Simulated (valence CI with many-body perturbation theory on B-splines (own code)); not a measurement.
The numbers below are computed, except where a source is named.
**Pa40+: magnetic and hyperfine properties of the levels**

Method: valence CI with perturbative core correlation (CI+MBPT): five valence electrons over a frozen Dirac-Fock core [Kr] 4d10, radial functions for each j: 7 s, 7 p, 7 d, 7 f, 4 g, 2 h, with the one-electron correlation potential Σ1 (screened to all orders), the two-electron term Σ2, the three-electron term Σ3, Breit, model QED; selected single and double excitations, second order for the rest, scaled by the run's own slope (own B-spline code, finite nucleus).

The last digits are not significant, and no measured levels were compared; by estimate large intervals hold to a few tenths of a per cent, small ones and those within an open d or f shell to about a per cent. Among the levels kept, up to 950 cm⁻¹ of a level comes from second order outside the variational space, and about a tenth of that is noise between levels of different J, which matters for small intervals. Only levels of the ground parity were solved; by the run's estimate the other parity begins above the list, which can be wrong where configurations are misplaced.

A/g_I is the dipole constant over the nuclear g factor μ/I (μ in nuclear magnetons, uniformly magnetised nucleus), B/Q the quadrupole constant per barn. Both hold the static response of the core; the bare values leave it out. Large factors of s and p1/2 electrons are usually good to 5 to 10 %; those of open d and f shells near neutrality can be off by tens of per cent, and small factors of p3/2, d and f electrons come from cancelling terms and can be off by a factor of two or in sign, in half-filled shells by more. B is blank for J = 1/2, where it vanishes, and for nearly pure S terms. Energies count from the lowest level.

Levels are named by their leading jj configuration (3d3/2^4 stands for four electrons in 3d with j = 3/2), which in mixed levels can hold well under half, so a name can repeat and another be missing. Letters in brackets count levels of one name in rising energy.

| Level | E (eV) | g | A/g_I (MHz) | A/g_I bare | B/Q (MHz/b) | B/Q bare |
| --- | --- | --- | --- | --- | --- | --- |
| (4f5/2^5) J=5/2 | 0.000 | 0.682 | 12400 | 11700 | -11300 | -10300 |
| (4f5/2^4 4f7/2) J=7/2 [a] | 9.045 | 0.941 | 8430 | 8390 | -9450 | -8660 |
| (4f5/2^4 4f7/2) J=5/2 [a] | 10.496 | 0.925 | 9510 | 9530 | -6480 | -5840 |
| (4f5/2^4 4f7/2) J=3/2 [a] | 11.244 | 0.858 | 11200 | 11200 | -3070 | -2730 |
| (4f5/2^4 4f7/2) J=1/2 | 12.554 | -0.218 | 27800 | 24800 |  |  |
| (4f5/2^4 4f7/2) J=9/2 [a] | 13.536 | 1.021 | 7790 | 8040 | -6510 | -6000 |
| (4f5/2^4 4f7/2) J=15/2 | 14.156 | 1.000 | 8380 | 8620 | 2240 | 1800 |
| (4f5/2^4 4f7/2) J=11/2 [a] | 15.269 | 1.031 | 7960 | 8270 | -3060 | -2880 |
| (4f5/2^4 4f7/2) J=13/2 | 15.975 | 1.021 | 8150 | 8450 | -2160 | -2120 |
| (4f5/2^4 4f7/2) J=7/2 [b] | 16.065 | 1.153 | 6050 | 6690 | -14.4 | -58.4 |
| (4f5/2^4 4f7/2) J=9/2 [b] | 18.569 | 1.157 | 6190 | 6870 | 6840 | 6140 |
| (4f5/2^4 4f7/2) J=5/2 [b] | 20.544 | 1.337 | 3490 | 4670 | -170 | -232 |
| (4f5/2^4 4f7/2) J=11/2 [b] | 21.241 | 1.188 | 6020 | 6820 | 11600 | 10400 |
| (4f5/2^3 4f7/2^2) J=9/2 [a] | 22.606 | 0.988 | 7490 | 7560 | -6180 | -5660 |
| (4f5/2^3 4f7/2^2) J=5/2 [a] | 22.768 | 0.922 | 9710 | 9740 | -8460 | -7670 |
| (4f5/2^4 4f7/2) J=3/2 [b] | 23.307 | 1.477 | 485 | 1950 | 4460 | 3970 |
| (4f5/2^3 4f7/2^2) J=15/2 [a] | 23.493 | 1.076 | 7170 | 7600 | -2760 | -2690 |
| (4f5/2^3 4f7/2^2) J=3/2 [a] | 23.831 | 0.914 | 9420 | 9380 | 476 | 404 |
| (4f5/2^3 4f7/2^2) J=11/2 [a] | 23.838 | 1.026 | 7360 | 7580 | -4160 | -3820 |
| (4f5/2^3 4f7/2^2) J=13/2 [a] | 24.272 | 1.047 | 7330 | 7640 | -4430 | -4120 |
| (4f5/2^3 4f7/2^2) J=1/2 [a] | 24.858 | 0.287 | 24000 | 22800 |  |  |
| (4f5/2^3 4f7/2^2) J=7/2 [a] | 25.428 | 0.968 | 7510 | 7490 | 376 | 316 |
| (4f5/2^3 4f7/2^2) J=17/2 [a] | 25.554 | 1.015 | 7810 | 8030 | 7650 | 6830 |
| (4f5/2^3 4f7/2^2) J=7/2 [b] | 26.539 | 1.007 | 8520 | 8800 | -1830 | -1630 |
| (4f5/2^3 4f7/2^2) J=9/2 [b] | 27.647 | 1.051 | 6900 | 7180 | 6500 | 5840 |
| (4f5/2^3 4f7/2^2) J=15/2 [b] | 28.018 | 1.001 | 8040 | 8230 | 1010 | 898 |
| (4f5/2^3 4f7/2^2) J=9/2 [c] | 28.111 | 1.033 | 7670 | 7960 | -1020 | -959 |
| (4f5/2^3 4f7/2^2) J=5/2 [b] | 28.147 | 1.071 | 6110 | 6390 | 2360 | 2160 |
| (4f5/2^3 4f7/2^2) J=19/2 | 28.363 | 1.037 | 7660 | 7970 | 10900 | 9780 |
| (4f5/2^3 4f7/2^2) J=21/2 | 28.851 | 1.043 | 7700 | 8040 | 14500 | 13000 |
| (4f5/2^3 4f7/2^2) J=11/2 [b] | 28.932 | 1.070 | 7250 | 7660 | 308 | 234 |
| (4f5/2^3 4f7/2^2) J=3/2 [b] | 29.220 | 1.410 | -1660 | -751 | 5920 | 5350 |
| (4f5/2^3 4f7/2^2) J=17/2 [b] | 29.301 | 1.004 | 8260 | 8490 | -291 | -261 |
| (4f5/2^3 4f7/2^2) J=13/2 [b] | 29.355 | 0.976 | 8550 | 8690 | -3660 | -3270 |
| (4f5/2^3 4f7/2^2) J=13/2 [c] | 29.792 | 1.053 | 7580 | 7960 | 2700 | 2380 |
| (4f5/2^3 4f7/2^2) J=7/2 [c] | 29.929 | 1.378 | 2920 | 4220 | 7200 | 6450 |
| (4f5/2^3 4f7/2^2) J=5/2 [c] | 30.261 | 0.864 | 10700 | 10600 | 4730 | 4250 |
| (4f5/2^3 4f7/2^2) J=9/2 [d] | 30.865 | 1.078 | 7180 | 7620 | 1260 | 1140 |
| (4f5/2^3 4f7/2^2) J=11/2 [c] | 31.008 | 1.056 | 7050 | 7370 | 11700 | 10600 |
| (4f5/2^3 4f7/2^2) J=15/2 [c] | 32.105 | 1.087 | 6880 | 7320 | 4640 | 4060 |

Task: Take the isotope of mass number 231, with I = 3/2, μ = 1.99 μN and Q = -1.72 b. What is the hyperfine structure of (4f5/2^4 4f7/2) J=15/2?

Result: From the table A = 11100 MHz, B = -3850 MHz. Shifts from the centre of gravity in MHz: F = 6: -143000, F = 7: -62900, F = 8: 26300, F = 9: 124000.

Time and hardware: the calculation behind this needed 6 min on one thread of Intel Xeon at 2.3 GHz. The host was shared with other jobs, which can slow a run.
